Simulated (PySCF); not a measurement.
A GIAO shielding run with PySCF 2.14.0 with density-fitted response routines (density fitting, non-relativistic, gas phase) on SMILES C=C(F)C#C[SiH](F)F, C4H3F3Si:

```
$ OMP_NUM_THREADS=1 python probes_run.py task.json out

{"job": {"kind": "nmr", "xc": "PBE0", "basis": "6-31G", "pop": true}, "charge": 0, "multiplicity": 1}
C     -1.789276     0.880416     1.955858
C     -1.373819    -0.225452     1.333594
F     -1.932080    -1.409609     1.587703
C     -0.327399    -0.268780     0.365447
C      0.573276    -0.294157    -0.457365
Si     1.892601    -0.381844    -1.699746
F      3.301405    -0.022451    -1.009560
F      1.627883     0.740944    -2.821788
H     -1.321076     1.839142     1.735498
H     -2.598227     0.827681     2.686540
H      1.986694    -1.704691    -2.341516
```

Hardware: 1 thread of an Arm Neoverse N1, shared host. The job also computes population analyses, field gradients.

**Question.** How large is the calculation?

**Answer.** 68 electrons, 82 basis functions and 760 auxiliary functions.

**Question.** How long does it take, and how much memory does it need?

**Answer.** 13 s of wall time, with 14 SCF cycles and 5 response iterations; peak memory 0.5 GiB. Times on a shared host scatter by some tens of per cent.

**Question.** And these other runs on the same molecule and hardware: GIAO shielding at B97-2/pcSseg-1; GIAO shielding at B97-D/pcSseg-1; GIAO shielding at BHandHLYP/pcSseg-1; GIAO shielding at CAM-B3LYP/pcSseg-1; GIAO shielding at KT3/pcSseg-1; GIAO shielding at LC-wPBE/pcSseg-1?

**Answer.** B97-2/pcSseg-1: 158 functions, 22 s; B97-D/pcSseg-1: 158 functions, 31 s; BHandHLYP/pcSseg-1: 158 functions, 21 s; CAM-B3LYP/pcSseg-1: 158 functions, 32 s; KT3/pcSseg-1: 158 functions, 35 s; LC-wPBE/pcSseg-1: 158 functions, 38 s.
